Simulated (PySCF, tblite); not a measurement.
Isomers of C5H10FSSi (doublet state), one GFN2-xTB conformer each. Single-point energies are computed at B3LYP/pcH-1 (PySCF, gas phase, no added dispersion term), electronic only. GFN2-xTB treats the open shell by occupation alone, and not every SCF solution was tested for stability.

**Question.** Rank them by B3LYP/pcH-1 energy, lowest first (kcal/mol).
A. `[F:1][C@@H:2]1[SiH2:3][CH2:4][CH2:5][CH:6][C@@H:7]1[SH:8]` (doublet state) with C6–C7–S8–H 57°, F1–C2–Si3–C4 -175°, C2–Si3–C4–C5 51°, Si3–C4–C5–C6 -52°, C4–C5–C6–C7 49°
B. `[F:1][C@@H:2]1[SiH:3][CH2:4][CH2:5][CH2:6][C@@H:7]1[SH:8]` (doublet state) with C6–C7–S8–H -172°, F1–C2–Si3–C4 -73°, C2–Si3–C4–C5 -46°, Si3–C4–C5–C6 58°, C4–C5–C6–C7 -70°

**Answer.** B (0.0), A (9.4).

GFN2-xTB itself gives, in the same order: 0.0, 10.0. Both levels put the same isomer lowest.

**Question.** What happens when harmonic zero-point energies from GFN2-xTB frequencies are added?

**Answer.** 
```csv
SMILES,ZPE (kcal/mol),electronic (kcal/mol),with ZPE (kcal/mol)
F[C@@H]1[SiH]CCC[C@@H]1S,85.7,0.0,0.0
F[C@@H]1[SiH2]CC[CH][C@@H]1S,81.9,9.4,5.6
```

The zero-point energies span 3.8 kcal/mol. The order is unchanged.

Wall time of the runs with 18 atoms in the input: PySCF (2 runs), 3.4 to 3.6 min each. They ran on one thread of Arm Neoverse N1. The times give a sense of scale. The hosts were shared with other jobs, which can slow a run.
